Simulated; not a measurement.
The table gives one normalised radial function P(r) = r R(r) of Am31+ in [Kr] 4d10 4f14 5s2 5p2 (r in bohr). Calculated with a radial shooting solver on a logarithmic mesh with Libxc functionals: scalar-relativistic Kohn-Sham, r2SCAN, spin-polarised, spherical densities, finite nucleus; open shells are filled with parallel spins first (spin-orbit coupling, left out, can overturn this in heavy ions); meta-GGA in the generalised Kohn-Sham scheme; Fermi nuclear charge, rms radius 5.9048 fm.

r	P
0.001523	0.0001
0.001967	0.0002
0.002562	0.0005
0.003336	0.0010
0.004343	0.0019
0.005656	0.0038
0.007364	0.0076
0.009589	0.0148
0.01249	0.0284
0.01626	0.0533
0.021	0.0954
0.02735	0.1665
0.03561	0.2741
0.04637	0.4168
0.06038	0.5669
0.07862	0.6533
0.1024	0.5649
0.1333	0.2091
0.1736	-0.3599
0.2242	-0.8338
0.292	-0.8186
0.3802	-0.1067
0.495	0.9123
0.6446	1.4725
0.8394	1.1850
1.093	0.5240
1.423	0.1186
1.853	0.0117

Which n and l does it have? It may be an empty orbital.

Answer. n = 5, l = 2: the number of nodes gives n - l - 1 = 2, the rise at small r (about r^(l+1), flatter next to the nucleus through relativity) gives l, and the extent must fit the shell. The curve is that of 5d up; the table hardly tells the two spins apart. 5d up (empty): eigenvalue -858.55 eV, 2 radial nodes at r = 0.148, 0.391 bohr, <r> = 0.675 bohr, 90 % of the charge inside 0.952 bohr.

Time and hardware: the run behind this took 0.26 s of wall time on one thread (processor not recorded).
